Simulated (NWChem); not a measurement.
Molecule: BNH₅Cl; SMILES of its parts BCl.N

```xyz
8

B     -0.8110    -0.4023     0.0000
H     -1.4403    -0.5873     1.0350
H     -1.4401    -0.5875    -1.0351
Cl     0.1223     1.2117     0.0000
N      0.3775    -1.5256     0.0004
H      0.9806    -1.4090    -0.8287
H      0.0030    -2.4866     0.0014
H      0.9813    -1.4074     0.8287
```
Atoms are numbered in this order, from 1.

All runs: NWChem. Pople sets run with spherical d functions. Coordinates come from a PBE-D3(BJ)/def2-SVP optimisation. Atomic charges in e: unrestrained fits to the electrostatic potential beside Mulliken populations; buried atoms are poorly determined by the fit.

Problem. Predict the results for Hartree-Fock/6-31G*. Quantities: ESP B1; Mulliken B1; ESP Cl4; Mulliken Cl4; ESP N5; Mulliken N5; relative RMS misfit of the potential (%).

Solution. ESP B1: 0.47
Mulliken B1: 0.24
ESP Cl4: -0.44
Mulliken Cl4: -0.38
ESP N5: -0.34
Mulliken N5: -0.97
relative RMS misfit of the potential (%): 13
